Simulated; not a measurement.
Task: All-electron atom: Sg11+ in [Hg] 5f11 6p4 (not the ground configuration). All-electron calculation, scalar-relativistic Kohn-Sham, PBEsol, spin-polarised, spherical densities, finite nucleus; open shells are filled with parallel spins first (spin-orbit coupling, left out, can overturn this in heavy ions); Fermi nuclear charge, rms radius 5.97 fm (estimated from 0.836 A^(1/3) + 0.57 fm). Program: a radial shooting solver on a logarithmic mesh with Libxc functionals. Some entries of the table are withheld. Estimate them.

orbital  occ.  eigenvalue (eV)  <r^2> (bohr^2)
1s up       1        -165839.9       0.0001703
1s down     1        -165839.7       0.0001703
2s up       1        -33025.69        0.002494
2s down     1        -33025.55        0.002494
2p up       3        -25790.09        0.002456
2p down     3        -25789.91        0.002456
3s up       1        -8846.967         0.01610
3s down     1        -8846.175         0.01610
3p up       3        -6898.571         0.01854
3p down     3        -6897.714         0.01854
3d up       5        -5571.028         0.01569
3d down     5        -5570.314         0.01569
4s up       1        -2577.184         0.07228
4s down     1        -2576.565         0.07228
4p up       3        -1944.626         0.08872
4p down     3        -1944.063         0.08870
4d up       5        -1438.793         0.09563
4d down     5        -1438.168         0.09559
4f up       7        -947.8984         0.08803
4f down     7        -947.0532         0.08798
5s up       1        -766.6967          0.2846
5s down     1        -764.4687          0.2842
5p up       3        -558.6329          0.3724
5p down     3        -556.0148          0.3716
5d up       5        -378.1090          0.4814
5d down     5        -375.1913          0.4798
6s up       1        -262.5078           1.145
6s down     1        -258.7467           1.145
5f up       7              (1)          0.7201
5f down     4              (2)          0.7169
6p up       3        -202.1895           1.585
6p down     1        -198.5169           1.597

Result: 
(1) 5f up eigenvalue (eV): -209.5043
(2) 5f down eigenvalue (eV): -206.1967

Time and hardware: the calculation behind this needed 0.44 s on one thread (processor not recorded).
